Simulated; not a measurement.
Reactions of `BN(C)[SiH2]S`.

Gas-phase electronic energies from the program, PBE0-D4/def2-TZVP geometries. CCSD(T)/CBS is the MP2 limit (def2-TZVPP, def2-QZVPP) plus CCSD(T) − MP2 in def2-TZVPP, frozen cores. This one scheme is used for every species. DFT in def2-TZVPP. For Se outer-core shells are correlated without core-valence functions, which leaves a few kJ/mol of doubt a bond. Scalar relativity is left out up to krypton. One conformer a species, not always the lowest. Close contacts that the SMILES don't draw, and that count in the energies: Cl···B 2.33 Å in `B[Si](O)([SiH3])Cl`.

```json
{"reaction": "`BN(C)[SiH2]S` + `O[SiH](F)F` → `F[SiH](F)O[SiH2]S` + `BNC`", "ωB97M-V (kJ/mol)": "-75", "PBE-D4 (kJ/mol)": "-70"}
{"reaction": "`BN(C)[SiH2]S` + `C[SeH]` → `C[Se][SiH2]S` + `BNC`", "ωB97M-V (kJ/mol)": "-31", "PBE-D4 (kJ/mol)": "-44"}
{"reaction": "`BN(C)[SiH2]S` + `O[SiH2][SiH3]` → `[SiH3][SiH2]O[SiH2]S` + `BNC`", "ωB97M-V (kJ/mol)": "-83", "PBE-D4 (kJ/mol)": "-79"}
{"reaction": "`BN(C)[SiH2]S` + `C[Si](O)([SiH3])Cl` → `B[Si](O)([SiH3])Cl` + `CN(C)[SiH2]S`", "ωB97M-V (kJ/mol)": "246", "PBE-D4 (kJ/mol)": "220"}
{"reaction": "`BN(C)[SiH2]S` + `COC=O` → `O=COC[SiH2]S` + `BNC`", "ωB97M-V (kJ/mol)": "55", "PBE-D4 (kJ/mol)": "46"}
{"reaction": "`BN(C)[SiH2]S` + `OCO` → `OCO[SiH2]S` + `BNC`", "ωB97M-V (kJ/mol)": "-63", "PBE-D4 (kJ/mol)": "-59"}
```

(1) Give the CCSD(T)/CBS values in the same order. (Best estimate.)

Largest T1 diagnostic: 0.015, for `COC=O`.

## Answers

(1) The program gave: -75, -34, -82, 247, 57, -60 kJ/mol.

Wall-clock times of runs on species here (6 to 14 atoms): PBE0-D4/def2-TZVPP single point (15 runs), 0.85 to 6 s each on 2 to 4 threads, plus one NVIDIA H100 GPU for one of the runs; CCSD(T)/def2-TZVPP single point (15 runs), 2.4 s to 16 min each on 2 to 4 threads, plus one NVIDIA H100 GPU for 2 of the runs. They ran on various AMD EPYC and Arm Neoverse processors (where recorded). Some hosts and some GPUs were shared, and the program was a development build.
